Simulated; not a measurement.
The numbers below are computed, except where a source is named.
Ge13+, configuration [Ar] 3d1.

Code: a radial shooting solver on a logarithmic mesh with Libxc functionals. Model: Dirac Kohn-Sham, LDA (Slater exchange, Perdew-Wang correlation), spin-unpolarised, spherical densities, point nucleus; open shells fill j = l - 1/2 first.

Energy parts (eV):
part                       energy
total                  -54954.457
kinetic                 56172.212
electron-nucleus      -124714.001
Hartree                 15306.625
exchange-correlation    -1719.293

Orbitals (lengths in bohr, moments of r in powers of bohr; r(90%) holds 90 % of the orbital's charge):
orbital  occ.  eigenvalue (eV)  r(90%)      <r>
1s1/2       2        -11348.87  0.0841  0.04708
2s1/2       2        -1785.863   0.324   0.2093
2p1/2       2        -1636.469   0.296   0.1808
2p3/2       4        -1604.586   0.300   0.1843
3s1/2       2        -522.9317   0.823   0.5622
3p1/2       2        -473.0839   0.829   0.5546
3p3/2       4        -467.2013   0.838   0.5612
3d3/2       1        -386.5388   0.815   0.5225
3d5/2       0        -385.4551   0.817   0.5244

The highest occupied level is 3d3/2 at -386.54 eV. For comparison, the ionisation energy in NIST's Atomic Spectra Database is 407 eV (theoretical). In exact Kohn-Sham theory the highest level is minus the ionisation energy, but local and semilocal functionals leave it too shallow, through self-interaction and a potential that decays too fast; potentials with the right tail come closer. The density falls to 0.001 e/bohr^3 at r = 1.53 bohr.

Beside tabulated values, note that spin-unpolarised runs miss the spin-polarisation part of the exchange energy of open shells.

Timing: the run behind this needed 0.1 s of wall time on one thread (processor not recorded).
